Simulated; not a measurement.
Consider the redistribution: `BCBO` + `[NH2][GaH2]` → `NBO` + `B[CH2][GaH2]`.

Isolated molecules relaxed with PBE0-D4/def2-TZVP; ΔE leaves out vibrations. CCSD(T)/CBS adds triple-zeta CCSD(T) − MP2 to the extrapolated MP2 energy (def2 sets, frozen cores). This one scheme is used for every species. For Ga outer-core shells are correlated without core-valence functions, which leaves a few kJ/mol of doubt a bond. Scalar relativity is left out up to krypton. One conformer a species, not always the lowest.

```csv
species,CCSD/def2-SVP energy (Eh)
`BCBO`,-166.04941
`[NH2][GaH2]`,-1980.14865
`NBO`,-156.77533
`B[CH2][GaH2]`,-1989.44703
```

**Question.** Work out ΔE.

**Answer.** ΔE = (-156.77533) + (-1989.44703) − (-166.04941) − (-1980.14865) = -0.02430 Eh = -15.2 kcal/mol. CCSD(T)/CBS gives -15.8 kcal/mol.

**Question.** What do rigid-rotor, harmonic-oscillator terms from PBE0-D4/def2-TZVP frequencies (298.15 K, 1 bar) make of the CCSD(T)/CBS value? (An estimate is asked.)

**Answer.** The calculation gave: ΔZPE = +0.4 kcal/mol, ΔH = -15.4 kcal/mol, ΔS = 16 J/(mol·K), ΔG = -16.5 kcal/mol. Modes under 50 cm⁻¹ make the entropy rough.

Largest T1 diagnostic among the species: 0.014.

At CCSD(T), def2-SVP lies +0.8 kcal/mol from the extrapolated value and def2-TZVPP −0.2 kcal/mol. Leaving LDA and LC-ωPBE aside and taking each functional with its dispersion term where it has one, the values, not all of them listed here, spread over 1.9 kcal/mol, from BHLYP-D4 to ωB97X-V.

Wall-clock times of runs on species here (6 to 10 atoms): LC-wPBE/def2-TZVPP single point (4 runs), 0.45 to 2.3 s each; BHLYP-D4/def2-TZVPP single point (4 runs), 0.45 to 2.5 s each; PBE0-D4/def2-TZVP relaxation (4 runs), 2.3 to 30 s each; PBE0-D4/def2-TZVP vibrational analysis (4 runs), 11 to 99 s each. They ran on 2 to 4 threads of AMD EPYC 9R45 or Arm Neoverse V2 (where recorded). Some hosts were shared with other jobs. The program was a development build.
